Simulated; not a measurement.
Reaction (substitution at a C–N bond): `C=N[SiH2]NC` + `[OH][Al]([OH])[OH]` → `C[O][Al]([OH])[OH]` + `C=N[SiH2]N`

Isolated molecules relaxed with PBE0-D4/def2-TZVP; ΔE leaves out vibrations. CBS: MP2 limit from def2 TZ/QZ plus the TZ coupled-cluster correction, frozen cores. Functionals use def2-TZVPP. B3LYP here is the variant with VWN-RPA as its local correlation; programs differ in this. Each species was taken in one conformer, which may not be the lowest.

`C=N[SiH2]NC`:

```xyz
13

C    -1.412   -1.376    1.491
N    -0.932   -1.416    0.330
Si   -0.850   -0.003   -0.704
N     0.738    0.420   -1.158
C     1.713    0.964   -0.237
H    -1.440   -2.277    2.116
H    -1.829   -0.466    1.956
H    -1.442    1.156    0.032
H    -1.602   -0.337   -1.937
H     1.147   -0.056   -1.946
H     1.202    1.564    0.521
H     2.295    0.196    0.288
H     2.412    1.629   -0.753
```

`[OH][Al]([OH])[OH]`:

Cartesian coordinates in Å:
```
O -1.071 0.024 1.306
Al 0.000 0.000 0.000
O -0.409 -0.829 -1.413
O 1.480 0.806 0.107
H -1.917 -0.420 1.283
H 0.170 -0.866 -2.172
H 1.747 1.286 0.889
```

`C[O][Al]([OH])[OH]`:

Cartesian coordinates in Å:
```
C 0.034 -1.793 -0.366
O 0.189 -0.444 -0.706
Al 0.004 1.002 0.125
O 0.292 2.477 -0.648
O -0.472 0.974 1.745
H -0.277 -1.930 0.676
H 0.978 -2.327 -0.513
H -0.720 -2.258 -1.010
H 0.563 2.530 -1.562
H -0.591 1.770 2.259
```

`C=N[SiH2]N`:

```xyz
10

C    -1.935   -0.501    0.054
N    -0.945   -0.001    0.645
Si    0.460    0.614   -0.198
N     1.932   -0.107    0.284
H    -2.797   -0.873    0.622
H    -2.015   -0.603   -1.042
H     0.306    0.377   -1.664
H     0.521    2.059    0.126
H     2.306    0.070    1.202
H     2.166   -1.035   -0.029
```

```
             species  B3LYP-D4 energy (Eh)
       `C=N[SiH2]NC`            -480.16370
`[OH][Al]([OH])[OH]`            -470.23420
`C[O][Al]([OH])[OH]`            -509.54701
        `C=N[SiH2]N`            -440.84371
```

(1) Work out ΔE.

Largest T1 diagnostic among the species: 0.012.

Answers

(1) ΔE = (-509.54701) + (-440.84371) − (-480.16370) − (-470.23420) = 0.00718 Eh = +18.9 kJ/mol. CCSD(T)/CBS gives +23.4 kJ/mol.

In def2-TZVPP, CCSD(T) changes the Hartree–Fock value by +10.5 kJ/mol (the triples alone add +1.1 kJ/mol) and MP2 changes it by +14.0 kJ/mol. The D4 term adds +3.0 kJ/mol with B3LYP and +1.7 kJ/mol with PBE0; it sums over pairs of atoms, weighted by their polarisabilities, and B3LYP, whose exchange is more repulsive, gets the larger term.

Wall times of runs on species here (7 to 13 atoms): PBE0-D4/def2-TZVPP single point (4 runs), 1.6 to 2.6 s each; B3LYP-D4/def2-TZVPP single point (4 runs), 1.4 to 4.4 s each; PBE0-D4/def2-TZVP relaxation (4 runs), 7.5 to 37 s each; CCSD(T)/def2-TZVPP single point (4 runs), 16 s to 3.1 min each; PBE0-D4/def2-TZVP vibrational analysis (3 runs), 31 s to 2.3 min each. They ran on 2 to 4 threads of various Arm Neoverse and Intel Xeon processors. The hosts were shared, so the times are rough. The program was a development build.
